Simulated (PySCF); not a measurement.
Isomers of C3H5N. All species are isolated molecules in the gas phase. One relaxed conformer stands for each flexible species; it need not be the lowest. Strings in code marks are SMILES.

Method: PBE0-D4/def2-TZVP (PySCF). Delta-SCF ions had no search for a lower state. Excitations are Tamm–Dancoff values on a coarser integration grid. The basis has no diffuse functions, so Rydberg states are missing or too high.

A: `C(#CC)N`
B: `C1=CC1N`
C: `C1CC=1N`
D: `N#CCC`
E: `C=C=CN`
F: `C#CCN`

Task: A design calls for the lowest vertical ionisation energy (Delta-SCF) in this set. Which member fits?

Result: C (8.06 eV); next is E (8.18 eV).
